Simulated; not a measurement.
Reactions of F4H2Si2, SMILES `F[SiH](F)[SiH](F)F`.

Computed with an electronic-structure code on PBE0-D4/def2-TZVP structures; ΔE is electronic, products minus reactants. CBS: MP2 limit from def2 TZ/QZ plus the TZ coupled-cluster correction, frozen cores. This one scheme is used for every species. Functionals use def2-TZVPP. No spin–orbit coupling; open shells (•) take unrestricted orbitals. For Ge outer-core shells are correlated without core-valence functions, which leaves a few kJ/mol of doubt a bond. Scalar relativity is left out up to krypton. Each species was taken in one conformer, which may not be the lowest.

```json
{"reaction": "`F[SiH](F)[SiH](F)F` → 2 `F[SiH]F`•", "CCSD(T)/CBS(def2) (kJ/mol)": "343"}
{"reaction": "`F[SiH](F)[SiH](F)F` + `CO[SiH2]S` → `CO[SiH2]S[SiH](F)F` + `F[SiH2]F`", "CCSD(T)/CBS(def2) (kJ/mol)": "-110"}
{"reaction": "`F[SiH](F)[SiH](F)F` + `[OH][GeH3]` → `F[SiH](F)[O][GeH3]` + `F[SiH2]F`", "CCSD(T)/CBS(def2) (kJ/mol)": "-182"}
{"reaction": "`F[SiH](F)[SiH](F)F` + `C=N` → `C=N[SiH](F)F` + `F[SiH2]F`", "CCSD(T)/CBS(def2) (kJ/mol)": "?"}
{"reaction": "`F[SiH](F)[SiH](F)F` + `CO[SiH2]SC` → `CO[SiH2]S[SiH](F)F` + `C[SiH](F)F`", "CCSD(T)/CBS(def2) (kJ/mol)": "-171"}
{"reaction": "`F[SiH](F)[SiH](F)F` + `C=C[SiH2]O` → `C=C[SiH2]O[SiH](F)F` + `F[SiH2]F`", "CCSD(T)/CBS(def2) (kJ/mol)": "-182"}
{"reaction": "`F[SiH](F)[SiH](F)F` + CH₄ → `C[SiH](F)[SiH](F)F` + H–F", "CCSD(T)/CBS(def2) (kJ/mol)": "?"}
{"reaction": "`F[SiH](F)[SiH](F)F` + `S[SiH2]Cl` → `F[SiH](F)S[SiH2]Cl` + `F[SiH2]F`", "CCSD(T)/CBS(def2) (kJ/mol)": "-103"}
{"reaction": "`F[SiH](F)[SiH](F)F` + `Cl[C]1=[CH][GeH2]1` → `F[SiH2][SiH](F)F` + `F[C]1=[C](Cl)[GeH2]1`", "CCSD(T)/CBS(def2) (kJ/mol)": "242"}
{"reaction": "`F[SiH](F)[SiH](F)F` + CH₃SH → `CS[SiH](F)F` + `F[SiH2]F`", "CCSD(T)/CBS(def2) (kJ/mol)": "?"}
```

Question: Fill in the missing values. (Best estimate.)

Answer: Computed: `F[SiH](F)[SiH](F)F` + `C=N` → `C=N[SiH](F)F` + `F[SiH2]F`: -91.0 kJ/mol; `F[SiH](F)[SiH](F)F` + CH₄ → `C[SiH](F)[SiH](F)F` + H–F: +138.2 kJ/mol; `F[SiH](F)[SiH](F)F` + CH₃SH → `CS[SiH](F)F` + `F[SiH2]F`: -100.9 kJ/mol.

Largest T1 diagnostic: 0.014, for `F[SiH]F`•.

Wall-clock times of runs on species here (2 to 13 atoms): PBE0-D4/def2-TZVPP single point (23 runs), 0.15 to 12 s each on 2 to 4 threads, plus one NVIDIA H100 GPU for 3 of the runs; PBE0-D4/def2-TZVP vibrational analysis (19 runs), 1.2 s to 4 min each on 2 to 4 threads, plus one NVIDIA H100 GPU for 2 of the runs. They ran on various AMD EPYC, Arm Neoverse and Intel Xeon processors (where recorded). Some hosts and some GPUs were shared with other jobs. The program was a development build.
